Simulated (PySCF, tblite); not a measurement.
Isomers of C2H11NSSi2, one GFN2-xTB conformer each. Single-point energies are computed at PBE0/pcSseg-1 (PySCF, gas phase, no added dispersion term), electronic only.

| SMILES | GFN2-xTB relative energy (kcal/mol) |
| --- | --- |
| CC[SiH2]S[SiH2]N | 4.7 |
| CCS[SiH2]N[SiH3] | 0.0 |
| CN[Si@H]([SiH3])SC | 30.8 |

Conformers: `[CH3:1][CH2:2][SiH2:3][S:4][SiH2:5][NH2:6]` with C1–C2–Si3–S4 -59°, C2–Si3–S4–Si5 -48°, Si3–S4–Si5–N6 -46°, S4–Si5–N6–H -41° and -179°; `[CH3:1][CH2:2][S:3][SiH2:4][NH:5][SiH3:6]` with C1–C2–S3–Si4 79°, C2–S3–Si4–N5 171°, S3–Si4–N5–Si6 176°; `[CH3:1][NH:2][Si@H:3]([SiH3:4])[S:5][CH3:6]` with C1–N2–Si3–Si4 -55°, N2–Si3–S5–C6 68°.

Problem. What does PBE0/pcSseg-1 give for the same structures?

Solution. 
```
            SMILES  PBE0/pcSseg-1 E (Eh)  PBE0/pcSseg-1 (kcal/mol)  GFN2-xTB (kcal/mol)  point group
  CC[SiH2]S[SiH2]N           -1114.23936                       0.0                  4.7           C1
  CCS[SiH2]N[SiH3]           -1114.21277                      16.7                  0.0           C1
CN[Si@H]([SiH3])SC           -1114.18757                      32.5                 30.8           C1
```

GFN2-xTB puts CCS[SiH2]N[SiH3] lowest instead; measured from each level's own lowest isomer, the values differ by up to 16.7 kcal/mol (CCS[SiH2]N[SiH3]: 0.0 against 16.7). As drawn, the lowest has an Si–C bond, which the highest lacks; the highest has an Si–Si bond, which the lowest lacks.

Problem. Which frontier levels, dipoles and rotational constants go with these structures?

Solution. 
| SMILES | HOMO (eV, PBE0/pcSseg-1) | LUMO (eV) | dipole (D) | A, B, C (MHz) |
| --- | --- | --- | --- | --- |
| CC[SiH2]S[SiH2]N | -7.17 | 0.19 | 2.72 | 2320, 1178, 1067 |
| CCS[SiH2]N[SiH3] | -6.80 | -0.26 | 0.83 | 5959, 682.4, 642.5 |
| CN[Si@H]([SiH3])SC | -6.74 | -0.25 | 2.15 | 1976, 1322, 983.5 |

Problem. What happens when harmonic zero-point energies from GFN2-xTB frequencies are added?

Solution. 
| SMILES | ZPE (kcal/mol) | electronic (kcal/mol) | with ZPE (kcal/mol) |
| --- | --- | --- | --- |
| CC[SiH2]S[SiH2]N | 79.1 | 0.0 | 0.0 |
| CCS[SiH2]N[SiH3] | 77.0 | 16.7 | 14.6 |
| CN[Si@H]([SiH3])SC | 78.0 | 32.5 | 31.4 |

The zero-point energies span 2.1 kcal/mol. The order is unchanged.

Wall time of the runs with 17 atoms in the input: PBE0/pcSseg-1 NMR shielding in PySCF (3 runs), 26 to 61 s each. They ran on one thread of Arm Neoverse N1 or Arm Neoverse V1. Each time covers all that its run computed. The hosts were shared, so the times are rough.
